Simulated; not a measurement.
Values are calculated unless marked as measured or tabulated.
Er IV, 65 electrons, occupied as [Xe] 4f11. Code: a radial shooting solver on a logarithmic mesh with Libxc functionals. Model: Dirac Kohn-Sham, BLYP, spin-unpolarised, spherical densities, point nucleus; open shells fill j = l - 1/2 first.

Spin-orbit splittings of the eigenvalues, e(l+1/2) - e(l-1/2), with zeta = 2 splitting/(2l+1) and mean radii in bohr:

shell  occ.  splitting (eV)  zeta (eV)  <r> j=l-1/2  <r> j=l+1/2
2p        6           917.2      611.5      0.07146      0.07874
3p        6           192.6      128.4       0.2146       0.2283
3d       10           42.09      16.83       0.2013       0.2055
4p        6           43.49      28.99       0.5166       0.5479
4d       10           7.922      3.169       0.5758       0.5869
4f       11           1.156     0.3303       0.7614       0.7743
5p        6           5.876      3.918        1.369        1.466
5d        0          0.5101     0.2040        2.085        2.128

Run time: the calculation behind this took 0.19 s of wall time on one thread (processor not recorded).
